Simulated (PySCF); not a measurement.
PySCF input for Al(H)(Me)(Et) (C3H9Al), SMILES [AlH]([CH2]C)[CH3], B3LYP/def2-TZVP. Geometry: r2SCAN-D4/def2-SVP. The structure was generated by enumeration; whether it is a known compound was not checked. One conformer was computed; it need not be the lowest.

```python
import numpy as np
from pyscf import gto, scf, dft, lo
from pyscf.data import radii
from pyscf.prop.polarizability import rks as pol

mol = gto.M(
    atom='''
    Al    0.09751945   -0.25564292    0.71494031
    H    -0.03206082   -1.78436240    1.16649877
    C     0.53973045    1.09426998    2.06299581
    H     1.50190540    0.86404046    2.55570931
    H    -0.20995258    1.10554250    2.87506002
    H     0.61002959    2.11977687    1.66467385
    C    -0.18744119    0.24104747   -1.16733583
    C    -0.52419048   -0.87648449   -2.16169731
    H     0.71605568    0.79228774   -1.50081252
    H    -0.97819642    1.01952965   -1.18292027
    H    -1.44884876   -1.40794973   -1.88132918
    H     0.27208952   -1.63812706   -2.20537853
    H    -0.66736708   -0.50037787   -3.18950143
    ''',
    basis='def2-TZVP',
    charge=0,
    spin=0,
    max_memory=1600,
    verbose=4,
)
mf = dft.RKS(mol, xc='b3lyp').density_fit(auxbasis='def2-universal-jkfit')
mf.grids.level = 3
mf.conv_tol = 1e-10
mf.max_cycle = 100
mf.kernel()
mf.analyze()

# [left out here: the lines that compute and print the populations, bond orders and multipoles]
```

Output:

```
PySCF version 2.14.0

[INPUT] verbose = 4
[INPUT] num. atoms = 13
[INPUT] num. electrons = 40
[INPUT] charge = 0
[INPUT] spin (= nelec alpha-beta = 2S) = 0
[INPUT] symmetry False subgroup None
[INPUT] Mole.unit = angstrom
[INPUT] Symbol           X                Y                Z      unit          X                Y                Z       unit  Magmom
[INPUT]  1 Al     0.097519450000  -0.255642920000   0.714940310000 AA    0.184285052318  -0.483095104484   1.351041381312 Bohr   0.0
[INPUT]  2 H     -0.032060820000  -1.784362400000   1.166498770000 AA   -0.060586169129  -3.371956242972   2.204363199942 Bohr   0.0
[INPUT]  3 C      0.539730450000   1.094269980000   2.062995810000 AA    1.019942731588   2.067870568533   3.898497077025 Bohr   0.0
[INPUT]  4 H      1.501905400000   0.864040460000   2.555709310000 AA    2.838189871005   1.632799829943   4.829590649901 Bohr   0.0
[INPUT]  5 H     -0.209952580000   1.105542500000   2.875060020000 AA   -0.396752875346   2.089172544067   5.433076029487 Bohr   0.0
[INPUT]  6 H      0.610029590000   2.119776870000   1.664673850000 AA    1.152788852981   4.005797729488   3.145777663225 Bohr   0.0
[INPUT]  7 C     -0.187441190000   0.241047470000  -1.167335830000 AA   -0.354212513563   0.455513701319  -2.205945014092 Bohr   0.0
[INPUT]  8 C     -0.524190480000  -0.876484490000  -2.161697310000 AA   -0.990576444304  -1.656315638529  -4.085015880109 Bohr   0.0
[INPUT]  9 H      0.716055680000   0.792287740000  -1.500812520000 AA    1.353149125139   1.497206840451  -2.836124627118 Bohr   0.0
[INPUT] 10 H     -0.978196420000   1.019529650000  -1.182920270000 AA   -1.848523329830   1.926631814374  -2.235395337497 Bohr   0.0
[INPUT] 11 H     -1.448848760000  -1.407949730000  -1.881329180000 AA   -2.737927352316  -2.660639386855  -3.555196900353 Bohr   0.0
[INPUT] 12 H      0.272089520000  -1.638127060000  -2.205378530000 AA    0.514174674164  -3.095611500639  -4.167561422696 Bohr   0.0
[INPUT] 13 H     -0.667367080000  -0.500377870000  -3.189501430000 AA   -1.261141005751  -0.945577133093  -6.027284176609 Bohr   0.0

nuclear repulsion = 148.561190104005
number of shells = 82
number of NR pGTOs = 273
number of NR cGTOs = 184
basis = def2-TZVP
ecp = {}


[settings echo left out]
init E= -362.054982292238
  HOMO = -0.314455171978279  LUMO = -0.0709031684204184  gap/eV = 6.62739
cycle= 1 E= -362.155910415163  delta_E= -0.101  |g|= 0.584  |ddm|= 2.43
  HOMO = -0.18032735915541  LUMO = -0.0259389005893524  gap/eV = 4.20112
cycle= 2 E= -362.093080510973  delta_E= 0.0628  |g|= 0.753  |ddm|= 1.05
  HOMO = -0.264512881555407  LUMO = -0.0410644049813946  gap/eV = 6.08034
cycle= 3 E= -362.24532610147  delta_E= -0.152  |g|= 0.0365  |ddm|= 0.64
  HOMO = -0.259826708044709  LUMO = -0.0397222558764483  gap/eV = 5.98935
cycle= 4 E= -362.245630199284  delta_E= -0.000304  |g|= 0.0206  |ddm|= 0.0514
  HOMO = -0.261941652529968  LUMO = -0.0399849653869389  gap/eV = 6.03975
cycle= 5 E= -362.245730200047  delta_E= -0.0001  |g|= 0.00626  |ddm|= 0.0186
  HOMO = -0.261733310226414  LUMO = -0.0400132918736311  gap/eV = 6.03331
cycle= 6 E= -362.245740621898  delta_E= -1.04e-05  |g|= 0.000697  |ddm|= 0.00514
  HOMO = -0.261701495891669  LUMO = -0.0399751927536833  gap/eV = 6.03348
cycle= 7 E= -362.245740696878  delta_E= -7.5e-08  |g|= 0.000239  |ddm|= 0.00065
  HOMO = -0.261717358406368  LUMO = -0.0399879150927909  gap/eV = 6.03357
cycle= 8 E= -362.245740709169  delta_E= -1.23e-08  |g|= 9.16e-05  |ddm|= 0.000201
  HOMO = -0.261717950196501  LUMO = -0.0399883873484654  gap/eV = 6.03357
cycle= 9 E= -362.245740711125  delta_E= -1.96e-09  |g|= 6.7e-06  |ddm|= 5.49e-05
  HOMO = -0.261716787120884  LUMO = -0.0399871506189378  gap/eV = 6.03357
cycle= 10 E= -362.245740711138  delta_E= -1.34e-11  |g|= 2.14e-06  |ddm|= 9.52e-06
  HOMO = -0.261717123453353  LUMO = -0.039987570250748  gap/eV = 6.03357
Extra cycle  E= -362.245740711139  delta_E= -7.96e-13  |g|= 1.65e-06  |ddm|= 4.21e-06
converged SCF energy = -362.245740711139
**** SCF Summaries ****
Total Energy =                        -362.245740711139092
Nuclear Repulsion Energy =             148.561190104005476
One-electron Energy =                 -791.820212323825785
Two-electron Energy =                  281.013281508681189
Two-electron Coulomb Energy =          319.360752652058522
DFT Exchange-Correlation Energy =      -38.347471143377319
HOMO-LUMO gap [eV] =                     6.033568464238215
**** MO energy ****
MO #1   energy= -55.9964432510105  occ= 2
MO #2   energy= -10.1622428598127  occ= 2
MO #3   energy= -10.1477412188061  occ= 2
MO #4   energy= -10.141885839201   occ= 2
MO #5   energy= -4.10711292498815  occ= 2
MO #6   energy= -2.66560958281981  occ= 2
MO #7   energy= -2.65675675312654  occ= 2
MO #8   energy= -2.65582302473283  occ= 2
MO #9   energy= -0.741139810474657 occ= 2
MO #10  energy= -0.673310825657694 occ= 2
MO #11  energy= -0.602382237323042 occ= 2
MO #12  energy= -0.431107958271759 occ= 2
MO #13  energy= -0.420532205963246 occ= 2
[...]
pop of  0 Al 3dx2-y2      0.00319
pop of  0 Al 4dxy         0.00014
pop of  0 Al 4dyz         0.00113
pop of  0 Al 4dz^2        0.00100
pop of  0 Al 4dxz         0.00047
pop of  0 Al 4dx2-y2      0.00057
pop of  0 Al 4f-3         0.00007
pop of  0 Al 4f-2         0.00011
pop of  0 Al 4f-1         0.00026
pop of  0 Al 4f+0         0.00022
pop of  0 Al 4f+1         0.00005
pop of  0 Al 4f+2         0.00023
pop of  0 Al 4f+3         0.00003
pop of  1 H 1s            1.16486
pop of  1 H 2s            0.00078
pop of  1 H 3s            0.00076
pop of  1 H 2px           0.00003
pop of  1 H 2py           0.00242
pop of  1 H 2pz           0.00025
pop of  2 C 1s            1.99988
pop of  2 C 2s            1.09211
pop of  2 C 3s            0.00107
pop of  2 C 4s            0.00310
pop of  2 C 5s            0.00031
pop of  2 C 2px           1.12120
pop of  2 C 2py           1.20188
pop of  2 C 2pz           1.21621
pop of  2 C 3px           0.00054
pop of  2 C 3py           0.00185
pop of  2 C 3pz           0.00214
pop of  2 C 4px           0.00004
pop of  2 C 4py           0.00021
pop of  2 C 4pz           0.00019
pop of  2 C 3dxy          0.00032
pop of  2 C 3dyz          0.00068
pop of  2 C 3dz^2         0.00014
pop of  2 C 3dxz          0.00067
pop of  2 C 3dx2-y2       0.00078
pop of  2 C 4dxy          0.00005
pop of  2 C 4dyz          0.00011
pop of  2 C 4dz^2         0.00027
pop of  2 C 4dxz          0.00039
pop of  2 C 4dx2-y2       0.00038
pop of  2 C 4f-3          0.00023
pop of  2 C 4f-2          0.00013
pop of  2 C 4f-1          0.00010
pop of  2 C 4f+0          0.00003
pop of  2 C 4f+1          0.00019
pop of  2 C 4f+2          0.00135
pop of  2 C 4f+3          0.00001
pop of  3 H 1s            0.87100
pop of  3 H 2s            0.00323
pop of  3 H 3s            0.00208
pop of  3 H 2px           0.00042
pop of  3 H 2py           0.00015
pop of  3 H 2pz           0.00026
pop of  4 H 1s            0.87100
pop of  4 H 2s            0.00322
pop of  4 H 3s            0.00208
pop of  4 H 2px           0.00029
pop of  4 H 2py           0.00012
pop of  4 H 2pz           0.00042
pop of  5 H 1s            0.87842
pop of  5 H 2s            0.00376
pop of  5 H 3s            0.00215
pop of  5 H 2px           0.00004
pop of  5 H 2py           0.00054
pop of  5 H 2pz           0.00020
pop of  6 C 1s            1.99989
pop of  6 C 2s            1.06602
pop of  6 C 3s            0.00107
pop of  6 C 4s            0.00245
pop of  6 C 5s            0.00026
pop of  6 C 2px           1.09157
pop of  6 C 2py           1.08255
pop of  6 C 2pz           1.23335
pop of  6 C 3px           0.00085
pop of  6 C 3py           0.00211
pop of  6 C 3pz           0.00212
pop of  6 C 4px           0.00015
pop of  6 C 4py           0.00046
pop of  6 C 4pz           0.00037
pop of  6 C 3dxy          0.00104
pop of  6 C 3dyz          0.00049
pop of  6 C 3dz^2         0.00081
pop of  6 C 3dxz          0.00014
pop of  6 C 3dx2-y2       0.00045
pop of  6 C 4dxy          0.00035
pop of  6 C 4dyz          0.00034
pop of  6 C 4dz^2         0.00035
pop of  6 C 4dxz          0.00027
pop of  6 C 4dx2-y2       0.00006
pop of  6 C 4f-3          0.00057
pop of  6 C 4f-2          0.00021
pop of  6 C 4f-1          0.00048
pop of  6 C 4f+0          0.00035
pop of  6 C 4f+1          0.00005
pop of  6 C 4f+2          0.00003
pop of  6 C 4f+3          0.00014
pop of  7 C 1s            1.99989
pop of  7 C 2s            1.02583
pop of  7 C 3s            0.00199
pop of  7 C 4s            0.00058
pop of  7 C 5s            0.00001
pop of  7 C 2px           1.11323
pop of  7 C 2py           1.07126
pop of  7 C 2pz           1.07919
pop of  7 C 3px           0.00181
pop of  7 C 3py           0.00207
pop of  7 C 3pz           0.00181
pop of  7 C 4px           0.00020
pop of  7 C 4py           0.00039
pop of  7 C 4pz           0.00062
pop of  7 C 3dxy          0.00125
pop of  7 C 3dyz          0.00101
pop of  7 C 3dz^2         0.00113
pop of  7 C 3dxz          0.00031
pop of  7 C 3dx2-y2       0.00046
pop of  7 C 4dxy          0.00030
pop of  7 C 4dyz          0.00016
pop of  7 C 4dz^2         0.00029
pop of  7 C 4dxz          0.00005
pop of  7 C 4dx2-y2       0.00005
pop of  7 C 4f-3          0.00062
pop of  7 C 4f-2          0.00023
pop of  7 C 4f-1          0.00070
pop of  7 C 4f+0          0.00033
pop of  7 C 4f+1          0.00005
pop of  7 C 4f+2          0.00002
pop of  7 C 4f+3          0.00013
pop of  8 H 1s            0.88616
pop of  8 H 2s            0.00348
pop of  8 H 3s            0.00206
pop of  8 H 2px           0.00041
pop of  8 H 2py           0.00024
pop of  8 H 2pz           0.00027
pop of  9 H 1s            0.88612
pop of  9 H 2s            0.00347
pop of  9 H 3s            0.00205
pop of  9 H 2px           0.00031
pop of  9 H 2py           0.00036
pop of  9 H 2pz           0.00025
pop of  10 H 1s           0.89372
pop of  10 H 2s           0.00342
pop of  10 H 3s           0.00225
pop of  10 H 2px          0.00050
pop of  10 H 2py          0.00022
pop of  10 H 2pz          0.00007
pop of  11 H 1s           0.89378
pop of  11 H 2s           0.00342
pop of  11 H 3s           0.00225
pop of  11 H 2px          0.00036
pop of  11 H 2py          0.00038
pop of  11 H 2pz          0.00005
pop of  12 H 1s           0.89217
pop of  12 H 2s           0.00355
pop of  12 H 3s           0.00230
pop of  12 H 2px          0.00005
pop of  12 H 2py          0.00017
pop of  12 H 2pz          0.00057
 [note: PySCF takes these on meta-Lowdin orbitals]
 ** Mulliken atomic charges  **
charge of    0Al =      0.73468
charge of    1H =     -0.16909
charge of    2C =     -0.64655
charge of    3H =      0.12286
charge of    4H =      0.12287
charge of    5H =      0.11489
charge of    6C =     -0.48932
charge of    7C =     -0.30596
charge of    8H =      0.10739
charge of    9H =      0.10743
charge of   10H =      0.09983
charge of   11H =      0.09977
charge of   12H =      0.10120
Dipole moment(X, Y, Z, Debye):  0.06677,  0.69329, -0.16069
Mulliken charges [ 0.5067 -0.1309 -0.5609  0.1197  0.1197  0.1225 -0.3783 -0.321   0.1039
  0.1038  0.1044  0.1043  0.1062] spin [0. 0. 0. 0. 0. 0. 0. 0. 0. 0. 0. 0. 0.]
lowdin charges [ 0.3544 -0.117  -0.5065  0.1358  0.1358  0.1295 -0.4393 -0.3326  0.1474
  0.1475  0.1173  0.1173  0.1105] spin [0. 0. 0. 0. 0. 0. 0. 0. 0. 0. 0. 0. 0.]
meta_lowdin charges [ 0.7347 -0.1691 -0.6465  0.1229  0.1229  0.1149 -0.4893 -0.306   0.1074
  0.1074  0.0998  0.0998  0.1012] spin [0. 0. 0. 0. 0. 0. 0. 0. 0. 0. 0. 0. 0.]
IAO charges [ 0.9427 -0.2274 -0.8049  0.1506  0.1506  0.143  -0.6229 -0.3876  0.1354
  0.1354  0.1277  0.1276  0.1298] spin [0. 0. 0. 0. 0. 0. 0. 0. 0. 0. 0. 0. 0.]
bond order Al1-H2: Mayer 0.941, Wiberg (Lowdin) 0.916
bond order Al1-C3: Mayer 0.960, Wiberg (Lowdin) 1.181
bond order Al1-H4: Mayer 0.021, Wiberg (Lowdin) 0.113
bond order C3-H4: Mayer 0.946, Wiberg (Lowdin) 0.890
bond order Al1-H5: Mayer 0.021, Wiberg (Lowdin) 0.113
bond order C3-H5: Mayer 0.946, Wiberg (Lowdin) 0.890
bond order Al1-H6: Mayer 0.009, Wiberg (Lowdin) 0.104
bond order C3-H6: Mayer 0.949, Wiberg (Lowdin) 0.899
bond order Al1-C7: Mayer 0.956, Wiberg (Lowdin) 1.078
bond order Al1-C8: Mayer 0.015, Wiberg (Lowdin) 0.174
bond order C7-C8: Mayer 0.967, Wiberg (Lowdin) 1.326
bond order Al1-H9: Mayer 0.023, Wiberg (Lowdin) 0.111
bond order C7-H9: Mayer 0.936, Wiberg (Lowdin) 0.832
bond order Al1-H10: Mayer 0.023, Wiberg (Lowdin) 0.112
bond order C7-H10: Mayer 0.935, Wiberg (Lowdin) 0.832
bond order C8-H11: Mayer 0.976, Wiberg (Lowdin) 0.909
bond order C8-H12: Mayer 0.976, Wiberg (Lowdin) 0.909
bond order C8-H13: Mayer 0.973, Wiberg (Lowdin) 0.913
dipole / D [ 0.0668  0.6933 -0.1607] traceless quadrupole (Buckingham) / D A [[ 6.2097 -1.3699 -1.6305]
 [-1.3699 -3.8095  0.5377]
 [-1.6305  0.5377 -2.4002]]
ESP charges [ 0.8795 -0.3335 -0.8382  0.176   0.1747  0.1483 -0.139  -0.1914  0.0019
  0.0033  0.0294  0.0302  0.0589]
Isotropic polarizability 65.2772055367
Polarizability anisotropy 17.8854039639
 [note: both in bohr^3. PySCF forms this anisotropy from the diagonal elements only (55.21, 64.77, 75.85), so it depends on the orientation; the true anisotropy also includes the off-diagonal elements (xy 2.41, xz 4.78, yz 4.89) and is larger]
```

Self-consistency was reached.
